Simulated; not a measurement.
Born–Oppenheimer molecular dynamics of CH4AlNO (8 atoms, charge 0, multiplicity 1). It starts from a relaxed structure.

The calculation used RKS PBE0/def2-SVP.

```yaml
ensemble: NVT, Nosé–Hoover chain
time_step: 3 fs
steps_asked: 40
set_temperature: 700 K
thermostat: time constant 50 fs, chain length 3
seed: 606361
```

First frame:

```xyz
8
Properties=species:S:1:pos:R:3
N -0.975 1.647 -0.395
Al -0.097 0.162 -0.068
C 0.896 -1.330 0.527
O 0.318 -1.324 -0.829
H -1.456 1.857 -1.262
H -1.075 2.415 0.259
H 0.483 -2.119 1.176
H 1.998 -1.365 0.536
```

(1) What does the run give?

(2) What happens to the structure?

(3) How do temperature and energy run in time?

Results:

(1) All steps were run.

```yaml
steps_done: 40
time_covered: 120 fs
mean_temperature_over_the_second_half: 3219 K
spread_of_the_potential_energy_over_the_second_half: 275.3 meV per atom
mean_potential_energy_of_the_second_half_above_the_start: 2811.7 meV per atom
```

The conserved energy changed by up to 170000 meV per atom, so the integration failed: the time step of 3 fs is too long for the fastest motions that this run met, and the later frames carry no physical meaning.

(2) Parted: N1–H5 1.01 → 24.51 Å, N1–H6 1.01 → 18.15 Å, Al2–O4 1.72 → 2.74 Å, C3–H7 1.10 → 8.19 Å, C3–H8 1.10 → 5.86 Å. It ends as CAlNO + H + H + H + H. Pairs count as bonded within 1.25 times the sum of covalent radii (0.12 Å more for H–H). The details hang on the random start.

(3) 
```
time (fs)   T (K)  potential energy less start (eV)  conserved less start (meV/atom)
        0     700                             0.000                             0.00
        6     421                             1.344                           140.85
       12   56464                            12.271                          7393.26
       18   69680                            15.867                         26120.84
       24   19521                            12.469                         26045.90
       30  373865                            22.144                        167801.46
       36   20736                            18.943                        167724.80
       42    4589                            17.582                        167736.56
       48    2842                            17.477                        168035.00
       54    4987                            19.966                        169450.09
       60    1541                            20.257                        169460.36
       66     824                            20.088                        169470.22
       72     747                            20.685                        169592.76
       78     677                            19.741                        169515.25
       84    1054                            21.115                        169775.14
       90    1462                            20.387                        169768.62
       96   22812                            24.758                        172990.88
      102    6931                            25.672                        172949.00
      108    2743                            25.009                        172944.77
      114    1440                            24.454                        172942.93
      120     823                            24.178                        172943.06
```

Run time: 120 s on 1 thread of Arm Neoverse V2, with other jobs on the host, peak memory 0.16 GiB.
